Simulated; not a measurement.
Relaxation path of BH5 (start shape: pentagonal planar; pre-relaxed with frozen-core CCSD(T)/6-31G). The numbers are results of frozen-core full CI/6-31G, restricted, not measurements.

```xyz
6

B      0.0000     0.0000     0.0000
H      1.1995     0.0000     0.0000
H      0.3705     1.1408     0.0000
H     -0.9703     0.7052     0.0000
H     -0.9703    -0.7052     0.0000
H      0.3705    -1.1408     0.0000
```
Charge 0, spin multiplicity 1.

Energy above the end point at the optimiser's evaluations (trial steps that it rejected included):

(evaluation, kcal/mol): (1, 197.87); (2, 162.96); (4, 146.46); (5, 144.05); (7, 142.04); (8, 140.83); (10, 137.11); (11, 128.13); (12, 105.55); (14, 38.50); (15, 15.34); (17, 3.61); (18, 0.78); (19, 0.23); (21, 0.06); (22, 0.02); (24, 0.00); (25, 0.00); (27, 0.00); (28, 0.00)

Distances along the way (Å):

```
evaluation  H5–H6  B1–H4  B1–H5  H4–H5
----------  -----  -----  -----  -----
1            1.41   1.20   1.20   1.41
6            1.55   1.32   1.32   0.88
11           1.67   1.47   1.47   0.79
17           2.46   2.93   2.93   0.75
22           3.41   3.97   3.97   0.75
28           3.75   4.31   4.31   0.75
```

Outcome: it ends as separated BH3 + H2 (closest contact H5···H6 3.8 Å); saddle of order 1 or more (83i, 17i cm⁻¹; values under 40i may be noise) (C2v). Full CI is exact only within this basis and frozen core, and gives the lowest state of the symmetry of its starting determinant. Following the imaginary mode down leads 0.10 kcal/mol lower, to a minimum of the loosely bound pieces (complex of BH3 + H2 (closest contact H···H 3.2 Å), B.[H][H]; symmetry unresolved). At that end: Distances between the pieces and their soft modes are only loosely converged.
